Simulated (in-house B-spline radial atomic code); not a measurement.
**Ionising the californium ion Cf²⁺ with different functionals**

Computed with a radial B-spline atomic code at the basis-set limit: scalar-relativistic (spin-free X2C) Hamiltonian, Fermi nucleus of rms radius 5.84348 fm, spin-polarised at highest spin, spherical fractional occupations for the functionals, and exact exchange of hybrids averaged over the configuration. The ionisation energy is the difference of two self-consistent energies, [Rn] 5f10 → [Rn] 5f9, without Breit or QED terms; ε is the level of the shell that loses the electron (its least bound occupied spin orbital). There is no spin-orbit coupling in this Hamiltonian.

```json
{"method": "PBE0", "rung": "global hybrid", "ΔSCF (eV)": "23.08", "-ε(5f) (eV)": "18.66"}
{"method": "B3LYP", "rung": "global hybrid", "ΔSCF (eV)": "23.28", "-ε(5f) (eV)": "18.38"}
{"method": "TPSSh", "rung": "global hybrid", "ΔSCF (eV)": "23.26", "-ε(5f) (eV)": "17.37"}
{"method": "M06-2X", "rung": "global hybrid", "ΔSCF (eV)": "22.80", "-ε(5f) (eV)": "21.21"}
{"method": "BHandHLYP", "rung": "global hybrid", "ΔSCF (eV)": "?", "-ε(5f) (eV)": "?"}
{"method": "r2SCAN0", "rung": "global hybrid", "ΔSCF (eV)": "22.61", "-ε(5f) (eV)": "18.23"}
{"method": "B97-1", "rung": "global hybrid", "ΔSCF (eV)": "?", "-ε(5f) (eV)": "?"}
{"method": "HSE06", "rung": "range-separated hybrid", "ΔSCF (eV)": "23.04", "-ε(5f) (eV)": "18.21"}
{"method": "wB97X", "rung": "range-separated hybrid", "ΔSCF (eV)": "22.89", "-ε(5f) (eV)": "21.07"}
{"method": "CAM-B3LYP", "rung": "range-separated hybrid", "ΔSCF (eV)": "23.12", "-ε(5f) (eV)": "20.19"}
{"method": "LC-wPBE", "rung": "range-separated hybrid", "ΔSCF (eV)": "23.22", "-ε(5f) (eV)": "21.52"}
```

Question: What does B97-1 give?

Answer: ΔSCF 23.19 eV, and -ε(5f) = 18.36 eV.

Question: What does BHandHLYP give?

Answer: ΔSCF 22.23 eV, and -ε(5f) = 20.30 eV.

Question: Among the functionals, which spreads more, the ΔSCF values or the orbital energies?

Answer: The orbital energies: ΔSCF values span about 1.05 eV and the orbital energies 4.14 eV.

Question: How do they compare with the NIST value?

Answer: NIST lists 22.4 eV ± 0.4 (semi-empirical, ground level to ground level). Errors run from -0.17 to +0.88 eV; BHandHLYP is closest (-0.17 eV), though others lie within the uncertainty of it, and part of that can be cancellation, since the calculations leave out spin-orbit coupling, Breit-QED terms, multiplet and fine-structure energies.

Run times: 11 timed runs behind this needed 1.5 to 12 s of wall time each (median 2 s), on one thread (processor not recorded).
